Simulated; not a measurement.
Al(PMe3)H3 (C₃H₁₂AlP), relaxed as a singlet with RKS r2SCAN-D4/def2-SVP, starting from the GFN2-xTB geometry. Force threshold 0.02 eV/Å.

Start:

```xyz
17

Al    0.213    2.438    0.590
C    -1.403   -0.411   -1.071
C     1.420   -0.707   -0.879
C    -0.215   -1.148    1.407
P     0.003    0.030    0.019
H    -1.421   -1.480   -1.279
H    -1.310    0.144   -2.003
H    -2.330   -0.115   -0.585
H     1.576   -0.152   -1.802
H     2.313   -0.611   -0.264
H     1.241   -1.757   -1.107
H     0.633   -1.054    2.083
H    -1.121   -0.883    1.950
H    -0.288   -2.173    1.046
H    -1.108    2.559    1.433
H     0.212    2.979   -0.888
H     1.586    2.342    1.351
```

| step | energy (eV) | largest force component (eV/Å) | SCF passes |
| --- | --- | --- | --- |
| 1 | -19181.9635 | 0.500 | 16 |
| 2 | -19182.0306 | 0.305 | 17 |
| 3 | -19182.0391 | 0.083 | 19 |
| 4 | -19182.0396 | 0.058 | 13 |
| 5 | -19182.0400 | 0.007 | 12 |
| 6 | -19182.0401 | 0.016 | 12 |
| 7 | -19182.0406 | 0.028 | 18 |
| 8 | -19182.0406 | 0.047 | 19 |
| 9 | -19182.0408 | 0.030 | 19 |
| 10 | -19182.0410 | 0.001 | 13 |

Force components are those of the run's own axes.

End:

Cartesian coordinates in Å:
```
Al 0.206 2.358 0.581
C -1.435 -0.408 -1.073
C 1.435 -0.699 -0.912
C -0.195 -1.130 1.433
P -0.001 -0.016 -0.006
H -1.486 -1.483 -1.307
H -1.355 0.166 -2.009
H -2.360 -0.099 -0.563
H 1.575 -0.131 -1.845
H 2.340 -0.575 -0.299
H 1.296 -1.765 -1.150
H 0.676 -1.017 2.097
H -1.093 -0.837 1.998
H -0.284 -2.184 1.123
H -1.200 2.556 1.340
H 0.347 2.981 -0.895
H 1.534 2.283 1.487
```

By distances, no bond broke or formed. The bond that changes most is Al1–H15, from 1.57 to 1.61 Å (atoms count from 1).

The force fell under the threshold at step 5, but the optimiser went on. No frequencies were taken in this run, so the end may be a saddle point.

Hardware: 4 threads of Intel Xeon 6975P-C on a shared host. Wall time 12 s.
